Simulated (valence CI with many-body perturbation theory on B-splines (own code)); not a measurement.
Results of a calculation; reference values are marked as such.
## Rf⁴¹⁺: input, log and results

Method: configuration interaction combined with many-body perturbation theory (CI+MBPT): three valence electrons over a frozen Dirac-Fock core [Kr] 4d10 4f14, radial functions for each j: 6 s, 6 p, 5 d, 3 f, 1 g, with Breit, model QED; selected single and double excitations, second order for the rest, scaled by the run's own slope (own B-spline code, finite nucleus).

Command, and the settings that its task file holds:

```sh
python run_cv.py task.json out
```

```
atom Rf  Z=104  mass_number=267  rms_radius_fm=5.9532
core [Kr] 4d10 4f14
valence 5s2 5p1
avg = 1
basis = S
breit = 1
cap = 10000
capref = 1200
cscale = 1
de = 0.0
dress = 0
eps = 2e-08
extrap = 1
h = 0.27
hh = 1
l2 = 3
lcore = 6
maxit = 60
n2 = 5
natural = 1
nlev = 20
nno = [3, 3, 3, 2, 1]
nroot = 26
nsp = [3, 3, 2, 1, 0]
pt2 = 1
qed = 1
rpa = 1
s1 = 0
s2 = 0
s3 = 0
screen = 1
tol = 2e-05
whole = 1
```

It took 62 s on 1 thread of Arm Neoverse V2 (shared host).

Log. The first blocks belong to the next ion, which gives the ionisation energy. Fields: 2J, parity (1 odd), roots, reference size, generating configurations, candidates as configurations/state functions, variational space P, stored matrix elements, Davidson steps; e2 is the range of second-order energies in hartree. The first line gives the box (bohr), its intervals, the orbitals and the steps of their self-consistent field. Window is the range of levels sought, series limit the energy at which the first omitted orbital would enter, core excitation an estimate of the first excitation out of the core, left out the lowest levels not solved, and shifts from estimates the range by which levels moved from their first estimate, all in cm⁻¹.

```
rmax 3.6 intervals 57 orbitals 36 references ['5s2 5p', '5s 5p2', '5s2 5d', '5p3', '5s2 5f'] scf 3 t 1.2
2J=0 par=0 roots 2 ref 15 generators 2 cand 92/92 P 107/107 nnz 0 it 0
   second order: generators 5 cand 0/0 e2 -0.00000 -0.00000
reference levels 244, estimated 21, window 2442522 1/cm; series limit 5600596, core excitation 3053153
2J=1 par=1 roots 2 ref 25 generators 3 cand 437/632 P 571/837 nnz 0 it 0
2J=1 par=1 roots 2 ref 25 generators 9 cand 799/1210 P 721/1042 nnz 0 it 0
   second order: generators 11 cand 804/1245 e2 -0.00000 -0.00000
2J=1 par=0 roots 3 ref 22 generators 5 cand 363/532 P 643/935 nnz 0 it 0
2J=1 par=0 roots 3 ref 22 generators 9 cand 521/780 P 785/1137 nnz 0 it 0
   second order: generators 14 cand 892/1341 e2 -0.00000 -0.00000
2J=3 par=1 roots 2 ref 39 generators 4 cand 571/1253 P 850/1678 nnz 0 it 3
2J=3 par=1 roots 2 ref 39 generators 8 cand 525/1162 P 906/1782 nnz 0 it 3
   second order: generators 12 cand 695/1563 e2 -0.00000 -0.00000
2J=3 par=0 roots 4 ref 31 generators 8 cand 924/2054 P 833/1639 nnz 0 it 5
2J=3 par=0 roots 4 ref 31 generators 12 cand 783/1780 P 972/1916 nnz 0 it 5
   second order: generators 18 cand 844/1960 e2 -0.00001 -0.00000
2J=5 par=0 roots 2 ref 29 generators 4 cand 514/1209 P 719/1491 nnz 0 it 3
2J=5 par=0 roots 2 ref 29 generators 10 cand 1137/2949 P 859/1777 nnz 0 it 4
   second order: generators 14 cand 1192/3097 e2 -0.00001 -0.00000
left out: unestimated 4022150, estimated 3152015, shifts from estimates -4 to 1
operators 5.1
```

The Davidson iterations converged.

No measured spectrum was set against this ion. As an estimate, large intervals hold to a few tenths of a per cent, small ones and those within an open d or f shell to about a per cent. The list stops below the first excitations out of the core. The start configuration was taken from a lighter ion of the sequence.

```yaml
Valence_energy: -199.7304 hartree
Ionisation_energy: 1706 eV
Reference_configurations_for_the_orbitals: 5s2 5p, 5s 5p2, 5s2 5d, 5p3, 5s2 5f
Radial_orbitals: 36
Box_radius: 3.555 bohr
Largest_variational_space: 1916
Lowest_levels: (5s^2 5p1/2) J=1/2 0.00, (5s 5p1/2^2) J=1/2 94.07, (5s^2 5p3/2) J=3/2 163.91, (5s 5p1/2 5p3/2) J=3/2 [a] 246.34, (5s 5p1/2 5p3/2) J=5/2 253.64, (5s 5p1/2 5p3/2) J=3/2 [b] 262.90, (5s 5p1/2 5p3/2) J=1/2 264.08 eV
```

Levels are named by their leading jj configuration (3d3/2^4 stands for four electrons in 3d with j = 3/2), which in mixed levels can hold well under half, so a name can repeat and another be missing. Letters in brackets count levels of one name in rising energy.
